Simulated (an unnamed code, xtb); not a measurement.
One start relaxed at several levels (xtb for GFN2-xTB, else the unnamed code in def2-TZVP; correlated levels with the program's default frozen cores; the unnamed code runs restricted): GeH4, start shape: square planar.

```xyz
5

Ge     0.0000     0.0000     0.0000
H     -0.0777     1.0833    -0.9943
H     -1.3983     0.2537     0.3857
H      0.0777    -1.0833     0.9943
H      1.3983    -0.2537    -0.3857
```
Charge 0, spin multiplicity 1.

The start has about D4h symmetry, which a relaxation tends to keep; saddle points are then followed down their imaginary modes, and whether a run stops on one can hang on numerical noise. Bonds are judged by distance (1.2 times the sum of covalent radii, 1.32 for bridging hydrogen, 1.5 where pieces are held stiffly; atoms across a flat four-ring of two O, N, S or halogen bridges, and doubly bridged s-block atoms, are not joined).

```tsv
level	first stationary point	lowering from it (kcal/mol)	final structure	point group	Ge–H bonds (Å)	lowest mode (cm⁻¹)	rough cost (core-s, shared machine)
GFN2-xTB	first-order saddle, 896i cm⁻¹	51.4	same bonds, tetrahedral	Td	1.482	766	-
HF	first-order saddle, 2303i cm⁻¹	98.2	same bonds, tetrahedral	Td	1.534	908	9
r2SCAN	first-order saddle, 3448i cm⁻¹	98.8	same bonds, tetrahedral	Td	1.530	819	30
MP2	first-order saddle, 2896i cm⁻¹	102.3	same bonds, tetrahedral	Td	1.525	851	20
CCSD(T)	first-order saddle, 4060i cm⁻¹	99.7	same bonds, tetrahedral	Td	1.533	832	200
```

r2SCAN, MP2, CCSD(T): At the first point: An imaginary wavenumber of thousands of cm⁻¹ is too large for a motion of nuclei on one smooth surface; it usually comes from a determinant near an instability or a crossing of states.
